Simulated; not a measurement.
Species: Mn IV. Configuration: [Ar] 3d(up 3.5, down 0.5) (fractional occupations, a model configuration).

Method: non-relativistic Kohn-Sham, r2SCAN, spin-polarised, spherical densities, point nucleus; meta-GGA in the generalised Kohn-Sham scheme; computed with a radial shooting solver on a logarithmic mesh with Libxc functionals.

Energy parts (hartree):
total: -1148.76548
kinetic: 1147.90497
electron-nucleus: -2700.41384
Hartree: 454.66500
exchange-correlation: -50.92160

Orbitals (lengths in bohr, moments of r in powers of bohr):
orbital  occ.  eigenvalue (hartree)       <r^4>  <1/r>
1s up       1             -236.4218  0.00006621  24.51
1s down     1             -236.4227  0.00006621  24.51
2s up       1             -28.62883     0.01543  5.235
2s down     1             -28.55557     0.01529  5.244
2p up       3             -24.67471     0.01171  5.168
2p down     3             -24.61964     0.01158  5.177
3s up       1              -4.58804       1.103  1.655
3s down     1              -4.42185       1.128  1.644
3p up       3              -3.43291       1.462  1.536
3p down     3              -3.26691       1.513  1.524
3d up     3.5              -1.58004       3.701  1.252
3d down   0.5              -1.41567       4.346  1.229

The highest occupied level is 3d down at -38.522 eV. The electron density at the nucleus is 1.056e+04 e/bohr^3. Summed over all electrons, <r^2> = 13.21 bohr^2, which gives a Langevin (diamagnetic) susceptibility term of -10.5 x 10^-6 cm^3/mol. Virial ratio -V/T = 2.00075. The spin density at the nucleus is -0.554 e/bohr^3 (1s 0.017, 2s -1.609, 3s 1.038), a Fermi contact field of -29 T. The density falls to 0.001 e/bohr^3 at r = 2.73 bohr. Spin moment in Bohr magnetons: 3.

Time and hardware: the calculation behind this took 0.09 s of wall time on one thread (processor not recorded).
